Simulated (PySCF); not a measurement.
Someone meant to run DF-MP2/def2-SVP (PySCF) on H$_{6}$N$_{2}$Si, singlet, geometry from GFN2-xTB.

The PySCF input:
```python
from pyscf import gto, scf, mp

mol = gto.M(
    atom='''
Si   -0.07935889    0.43365983    0.23877745
N     1.50608853   -0.17033175   -0.05785180
N    -1.31121810   -0.64855132   -0.32066370
H    -0.26976842    0.48783859    1.68479745
H    -0.07973129    1.75450778   -0.40247761
H     1.75531753   -1.06241727    0.33701766
H     1.89583025   -0.09071790   -0.98247095
H    -2.26470800   -0.47171021   -0.04963590
H    -1.29000871   -0.95655713   -1.28050652
''',
    basis='def2-svp',
    verbose=4,
)

mf = scf.RHF(mol)
mf = mf.density_fit(auxbasis='def2-universal-jkfit')
mf.kernel()

pt = mf.MP2(frozen=7)
pt.kernel()
print('E(MP2) = %.10f' % pt.e_tot)
```

What the program printed (banner, timings and long lists left out):

```
PySCF version 2.14.0

[INPUT] verbose = 4
[INPUT] num. atoms = 9
[INPUT] num. electrons = 34
[INPUT] charge = 0
[INPUT] spin (= nelec alpha-beta = 2S) = 0
[INPUT] symmetry False subgroup None
[INPUT] Mole.unit = angstrom
[INPUT] Symbol           X                Y                Z      unit          X                Y                Z       unit  Magmom
[INPUT]  1 Si    -0.079358890000   0.433659830000   0.238777450000 AA   -0.149966567649   0.819498309925   0.451223985222 Bohr   0.0
[INPUT]  2 N      1.506088530000  -0.170331750000  -0.057851800000 AA    2.846094841049  -0.321880357818  -0.109324057813 Bohr   0.0
[INPUT]  3 N     -1.311218100000  -0.648551320000  -0.320663700000 AA   -2.477843098573  -1.225584372525  -0.605966571090 Bohr   0.0
[INPUT]  4 H     -0.269768420000   0.487838590000   1.684797450000 AA   -0.509788430857   0.921881328094   3.183805755866 Bohr   0.0
[INPUT]  5 H     -0.079731290000   1.754507780000  -0.402477610000 AA   -0.150670301658   3.315539187619  -0.760572454170 Bohr   0.0
[INPUT]  6 H      1.755317530000  -1.062417270000   0.337017660000 AA    3.317069393348  -2.007677670308   0.636871076542 Bohr   0.0
[INPUT]  7 H      1.895830250000  -0.090717900000  -0.982470950000 AA    3.582599951166  -0.171431985596  -1.856601020841 Bohr   0.0
[INPUT]  8 H     -2.264708000000  -0.471710210000  -0.049635900000 AA   -4.279677872111  -0.891403107061  -0.093798256946 Bohr   0.0
[INPUT]  9 H     -1.290008710000  -0.956557130000  -1.280506520000 AA   -2.437763160203  -1.807630998200  -2.419806623520 Bohr   0.0

nuclear repulsion = 119.335270808984
number of shells = 38
number of NR pGTOs = 126
number of NR cGTOs = 76
basis = def2-svp
ecp = {}

******** <class 'pyscf.df.df_jk.DFRHF'> ********
method = DFRHF
initial guess = minao
damping factor = 0
level_shift factor = 0
DIIS = <class 'pyscf.scf.diis.CDIIS'>
diis_start_cycle = 1
diis_space = 8
diis_damp = 0
SCF conv_tol = 1e-09
SCF conv_tol_grad = None
SCF max_cycles = 50
direct_scf = False
Set gradient conv threshold to 3.16228e-05
Initial guess from minao.
******** <class 'pyscf.df.df.DF'> ********
auxbasis = def2-universal-jkfit
init E= -401.246330069656
  HOMO = -0.29424823463344  LUMO = 0.0977351296099398  gap/eV = 10.66641
cycle= 1 E= -401.15948827289  delta_E= 0.0868  |g|= 0.356  |ddm|= 2.65
  HOMO = -0.372206623239285  LUMO = 0.169576805569705  gap/eV = 14.74268
cycle= 2 E= -401.193948613321  delta_E= -0.0345  |g|= 0.12  |ddm|= 0.409
  HOMO = -0.401313213001417  LUMO = 0.167885187522424  gap/eV = 15.48868
cycle= 3 E= -401.197695036198  delta_E= -0.00375  |g|= 0.0435  |ddm|= 0.135
  HOMO = -0.392057950676099  LUMO = 0.172209651625173  gap/eV = 15.35450
cycle= 4 E= -401.198232042417  delta_E= -0.000537  |g|= 0.00504  |ddm|= 0.0504
  HOMO = -0.393043262104254  LUMO = 0.17182387841846  gap/eV = 15.37082
cycle= 5 E= -401.198245661555  delta_E= -1.36e-05  |g|= 0.00116  |ddm|= 0.0106
  HOMO = -0.393159439143503  LUMO = 0.171786936024108  gap/eV = 15.37297
cycle= 6 E= -401.198246747565  delta_E= -1.09e-06  |g|= 0.000335  |ddm|= 0.00339
  HOMO = -0.393206150517136  LUMO = 0.171780534733385  gap/eV = 15.37407
cycle= 7 E= -401.19824684739  delta_E= -9.98e-08  |g|= 0.000134  |ddm|= 0.00105
  HOMO = -0.393193840179165  LUMO = 0.171778336574751  gap/eV = 15.37368
cycle= 8 E= -401.198246857667  delta_E= -1.03e-08  |g|= 3.66e-05  |ddm|= 0.000308
  HOMO = -0.393197694184694  LUMO = 0.171778826542116  gap/eV = 15.37379
cycle= 9 E= -401.198246858608  delta_E= -9.41e-10  |g|= 7.69e-06  |ddm|= 0.000103
  HOMO = -0.39319699495232  LUMO = 0.171778665176936  gap/eV = 15.37377
Extra cycle  E= -401.198246858644  delta_E= -3.65e-11  |g|= 3.37e-06  |ddm|= 1.59e-05
converged SCF energy = -401.198246858644

******** <class 'pyscf.mp.dfmp2.DFRMP2'> ********
nocc = 17, nmo = 76
E(DFRMP2) = -401.660330355127  E_corr = -0.462083496482282
E(SCS-DFRMP2) = -401.65993019903  E_corr = -0.461683340386176
E_corr(same-spin) = -0.107096371606803
E_corr(oppo-spin) = -0.354987124875479
E(MP2) = -401.6603303551
```

Task: Why isn't this the intended calculation, and what should change?

Result: frozen was passed through mf.MP2(...) on a density-fitted mean field. The run ends without an error, but with the wrong result: -401.66033 Eh against -401.64426 Eh for the correct input (-10.08 kcal/mol). Signs: MP2 correlation energy -0.4621 Eh in place of -0.4460 Eh. Mend: mp.MP2(mf, frozen=7).
```diff
-pt = mf.MP2(frozen=7)
+pt = mp.MP2(mf, frozen=7)
 pt.kernel()
```
